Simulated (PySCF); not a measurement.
Molecular orbitals of At₂

PBE at R = 2.848 Å; At def2-TZVPP with ECP60; scalar-relativistic core potentials (PySCF 2.14). State: ¹Σg⁺ (singlet), closed shell. Only the outer orbitals are listed.

```tsv
orbital	occ.	ε (eV)	main shells (%)
σg	2	-20.19	98 s
σu	2	-18.68	99 s
σg	2	-9.10	97 p
πu	2	-7.31	99 p
πu	2	-7.31	99 p
πg	2	-5.90	99 p
πg	2	-5.90	99 p
σu	0	-4.40	96 p
σu	0	2.49	105 p
σg	0	2.60	71 p, 28 d
```

Problem. Which are the highest filled and the lowest empty level, where do they sit, and how wide is the gap?

Solution. Highest filled πg at -5.90 eV (in %: 99 p); lowest empty σu at -4.40 eV (in %: 96 p); the gap at PBE is 1.50 eV.

```json
{
 "bond order (Mayer)": "1.10",
 "⟨S²⟩": "0.000",
 "polarisability along the bond": "106.8 bohr³",
 "polarisability across the bond": "52.1 bohr³"
}
```

Shares are Mulliken populations and can fall outside 0 to 100 %.

These are scalar-relativistic numbers at best; spin–orbit coupling would shift them, the dissociation energy most.
